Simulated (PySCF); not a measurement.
## Computed structure and properties of Gd(NC)3

System: Gd(NC)3 (singlet in the valence; each metal's 4f electrons, 7 of them, lie in its core potential, out of spins and levels); start: template (D3h). Method: PySCF 2.14.0, RKS BP86, Gd lcecp-1-SVP with ECP53, N def2-SVP, C def2-SVP; non-relativistic Hamiltonian with scalar-relativistic core potentials where named; density fitting; no spin-orbit coupling.

Input of the relaxation:

```python
mol = gto.M(atom='''
Gd    -0.00000     0.00000    -0.00000
N      2.35522    -0.00002    -0.00000
C      3.53522    -0.00003    -0.00000
N     -1.17759     2.03969    -0.00000
C     -1.76758     3.06160    -0.00000
N     -1.17763    -2.03967     0.00000
C     -1.76763    -3.06157     0.00000''',
    basis={'Gd': 'lcecp-1-SVP', 'N': 'def2-SVP', 'C': 'def2-SVP'},
    ecp={'Gd': 'lcecp-1-SVP'},
    charge=0, spin=0)
mf = dft.RKS(mol, xc='B88,P86')
mf.grids.atom_grid = (50, 194)  # f atoms: unpruned, at least (60, 302)
mf = mf.density_fit()  # fitting sets: Gd AutoAux, N def2-universal-JKFIT, C def2-universal-JKFIT
mf.conv_tol = 1e-08; mf.max_cycle = 55
mf.kernel(dm0)  # dm0: converged density of the start geometry
# quasi-Newton relaxation in Cartesian coordinates to a largest gradient under 0.00045 Eh/bohr, steps kept in the point group
```

Run from Python with OMP_NUM_THREADS=2; the lines above give its settings. Where DIIS fails, smearing, a level shift and second-order steps follow.
It took 25 s on 2 threads of INTEL(R) XEON(R) PLATINUM 8581C CPU @ 2.10GHz (Emerald Rapids) (shared host), from the converged density of the start.

Course of the relaxation:

| step | energy above end (eV) | largest force component within the symmetry (eV/Å) |
| --- | --- | --- |
| 0 | 0.3605 | 3.566 |
| 1 | 0.1479 | 1.966 |
| 2 | 0.0181 | 0.677 |
| 3 | 0.0002 | 0.046 |
| 4 | 0.0000 | 0.002 |

Relaxed geometry (D3h):

```xyz
7

Gd    0.0000    0.0000    0.0000
N     2.2314    0.0000    0.0000
C     3.4321    0.0000    0.0000
N    -1.1157    1.9324    0.0000
C    -1.7160    2.9723    0.0000
N    -1.1157   -1.9324    0.0000
C    -1.7161   -2.9723    0.0000
```

```json
{"contact": "Gd1–N2 (NC)", "Å": "2.231"}
{"contact": "Gd1–N4 (NC)", "Å": "2.231"}
{"contact": "Gd1–N6 (NC)", "Å": "2.231"}
```

On the finer grid (75, 302):

```json
{
  "HOMO": "-7.29 eV",
  "LUMO": "-4.19 eV",
  "Dipole about the centre of mass": "0.00 D",
  "Set of Mulliken populations of Gd1 outside the core potential": "s 2.24, p 6.28, d 1.20, f 0.05",
  "D3(BJ) dispersion energy (not in the energies)": "-0.390 eV"
}
```

```
atom  Mulliken (e)  Löwdin (e)  spin (e)
 Gd1          1.23        0.81      0.00
  N2         -0.28       -0.22      0.00
  C3         -0.13       -0.05      0.00
  N4         -0.28       -0.22      0.00
  C5         -0.13       -0.05      0.00
  N6         -0.28       -0.22      0.00
  C7         -0.13       -0.05      0.00
```

The 4f levels lie in the core potential and are missing. Their spin isn't counted.

On the grid (50, 194), as all that follows. Harmonic modes: 1 unstable but soft, so probably a saddle point, though modes this soft are near the noise (counted below −25 cm⁻¹); lowest -30 cm⁻¹ (negative: unstable), highest 2048 cm⁻¹, zero-point energy 0.509 eV.

Taking off one NC (charge -1, singlet; the rest: singlet) in vacuum, both parts rigid, costs 8.83 eV; the small basis without counterpoise inflates it. Most of it is the attraction of opposite charges; other ways to part are cheaper, and one spin state was tried for the rest.

Rigid scan of NC along the line from its metal:

distance to N2 (Å), energy (eV) and a bar:
```
     1.93      0.911 #########
     2.03      0.351 ###
     2.13      0.076 #
     2.23      0.000 
     2.33      0.059 #
     2.43      0.207 ##
     2.63      0.651 ######
     2.93      1.428 #############
     3.33      2.359 ######################
     3.83      3.192 ##############################
```

One start shape was tried, so this needn't be the lowest isomer.

An lcecp potential fixes the number of 4f electrons, so in runs with it no electron can move into or out of that shell.
